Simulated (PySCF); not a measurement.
## `CC#[N]->[Mg]([Br])([Br])<-[N]#CC`, C₄H₆Br₂MgN₂

Geometry (Å), atoms numbered from 1 in this order:
```xyz
15

Mg    0.849   -0.014    0.602
Br    0.621    1.290    2.618
Br    2.650   -1.338   -0.304
N     0.110    1.593   -0.749
C    -0.177    2.645   -0.398
C    -0.527    3.942    0.071
H    -0.395    3.951    1.155
H    -1.566    4.159   -0.171
H     0.122    4.691   -0.381
N    -0.698   -1.585    0.333
C    -0.486   -2.635   -0.072
C    -0.190   -3.931   -0.579
H     0.876   -3.962   -0.816
H    -0.770   -4.120   -1.482
H    -0.419   -4.687    0.171
```

The calculation used PySCF 2.14.0, GIAO PBE0/def2-SVP magnetisability, rotational g tensor and spin-rotation constants, non-relativistic, gas phase. Geometry: GFN2-xTB.

The calculation is non-relativistic, which matters for the atoms heavier than Zn.

Problem. Give the nuclear spin-rotation constants along the inertial axes (H = +C I·J) beside the isotropic shieldings.

Solution. Rotational constants 0.7982, 0.3340, 0.3339 GHz. A star marks the isotopologue with that one atom substituted, in its own axes.
```
atom  isotope  Caa (kHz)  Cbb (kHz)  Ccc (kHz)  mean (kHz)  σ (ppm)
 Br2     79Br      0.216      0.118      0.118       0.150   2909.5
 Br3     79Br      0.216      0.118      0.118       0.151   2908.8
  N4      14N      0.015      0.061      0.061       0.045     35.7
  H7       1H     -0.065     -0.020     -0.020      -0.035     29.1
  H8       1H     -0.077     -0.020     -0.020      -0.039     30.0
  H9       1H     -0.082     -0.019     -0.019      -0.040     29.9
 N10      14N      0.015      0.061      0.061       0.045     35.8
 H13       1H     -0.064     -0.020     -0.020      -0.035     29.1
 H14       1H     -0.077     -0.020     -0.020      -0.039     30.0
 H15       1H     -0.082     -0.019     -0.019      -0.040     29.9
 Mg1    25Mg*     -0.038     -0.025     -0.025      -0.029    529.5
  C5     13C*      0.018      0.137      0.145       0.100     69.9
  C6     13C*      0.070      0.032      0.036       0.046    195.9
```
Where two moments of inertia are equal or nearly so, the constants along those axes are given as their average.
For the geometry as given, no vibrational averaging.

Run time: the PySCF run behind this (15 atoms in its input) took 43 s on one thread of AMD EPYC 7R13, with a peak memory of 0.97 GiB. The host was shared, so the time is rough.
